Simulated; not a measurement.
Cost and result for the atomization energy of `CBOC=[Se]` (10 atoms, 9 bonds).

Z-matrix (Å, degrees):
```
C
B 1 1.550
H 1 1.094 2 109.8
H 1 1.097 2 108.2 3 115.0
H 1 1.090 2 115.4 3 -124.8
O 2 1.383 1 124.5 3 134.7
H 2 1.196 1 122.8 3 -41.4
C 6 1.323 2 130.6 1 22.5
Se 8 1.757 6 127.3 2 38.9
H 8 1.089 6 111.2 2 -144.9
```

Charge 0, multiplicity 1. Correlated methods include outer-core shells of Se, which these sets cover unevenly. Scalar relativity is left out up to krypton. Geometry: relaxed with PBE0-D4/def2-TZVP. It is one conformer, not always the lowest. Program: an electronic-structure code. All runs use 4 threads of an Intel Xeon Platinum 8175M on a shared host. Times are those of one run each, without the atoms' runs, and a repeat can differ threefold. Electronic energies, without spin–orbit coupling; frozen cores. CCSD(T)/CBS adds CCSD(T) − MP2 in def2-TZVPP to the MP2 limit, and its time is that of the two runs behind it. T1 = 0.017; the RHF reference is unstable towards UHF. With those shells the extrapolation isn't a true limit. B3LYP takes the VWN-RPA correlation (the form of Gaussian; ORCA's B3LYP/G).

CCSD(T)/CBS is a level of theory with its own doubt, some kJ/mol a heavy atom from the limit and from the frozen cores, so smaller differences don't rank the functionals.

```json
{"level": "PBE-D4/def2-TZVPP (with forces)", "functions": "242", "wall time": "2.8 s"}
{"level": "PBE0-D4/def2-TZVPP", "functions": "242", "wall time": "3.2 s"}
{"level": "r2SCAN-D4/def2-TZVPP (with forces)", "functions": "242", "wall time": "4.6 s"}
{"level": "B3LYP-D4/def2-TZVPP (with forces)", "functions": "242", "wall time": "5.5 s"}
{"level": "B2PLYP/def2-TZVPP", "functions": "242", "wall time": "7 s"}
{"level": "ωB97X-V/def2-TZVPP", "functions": "242", "wall time": "8 s"}
{"level": "ωB97M-V/def2-TZVPP (with forces)", "functions": "242", "wall time": "11 s"}
{"level": "MP2/def2-QZVPP", "functions": "467", "wall time": "29 s"}
{"level": "CCSD(T)/def2-TZVPP", "functions": "242", "wall time": "2.2 min"}
{"level": "CCSD(T)/CBS(def2)", "functions": "–", "wall time": "2.7 min"}
```

**Question.** What atomization energy does each give, and how far from CCSD(T)/CBS? (An estimate is asked.)

**Answer.** The calculation gave: 
```csv
level,atomization (kJ/mol),difference from CCSD(T)/CBS,per bond
PBE-D4/def2-TZVPP (with forces),3984.8,120.3,13.4
PBE0-D4/def2-TZVPP,3891.9,27.4,3.0
r2SCAN-D4/def2-TZVPP (with forces),3901.4,36.9,4.1
B3LYP-D4/def2-TZVPP (with forces),3877.0,12.5,1.4
B2PLYP/def2-TZVPP,3838.1,-26.4,-2.9
ωB97X-V/def2-TZVPP,3865.9,1.4,0.2
ωB97M-V/def2-TZVPP (with forces),3871.5,7.0,0.8
MP2/def2-QZVPP,3910.1,45.6,5.1
CCSD(T)/def2-TZVPP,3764.1,-100.4,-11.2
CCSD(T)/CBS(def2),3864.5,0.0,0.0
```

In def2-TZVPP, CCSD(T) changes the Hartree–Fock value by +971.8 kJ/mol (the triples alone add +73.0 kJ/mol) and MP2 changes it by +1059.1 kJ/mol; breaking electron pairs costs correlation energy, which Hartree–Fock lacks. From PBE to PBE0 (25 % exact exchange), in def2-TZVPP and without D4, the atomization energy moves by −89.8 kJ/mol: exact exchange takes away binding that semilocal exchange gives to molecules. The D4 term adds +34.0 kJ/mol with B3LYP and +17.8 kJ/mol with PBE0; it sums over pairs of atoms, weighted by their polarisabilities, and B3LYP, whose exchange is more repulsive, gets the larger term.

For some Ge, Se and Sn compounds the MP2-based and the directly extrapolated limit differ by 10 to 25 kJ/mol.
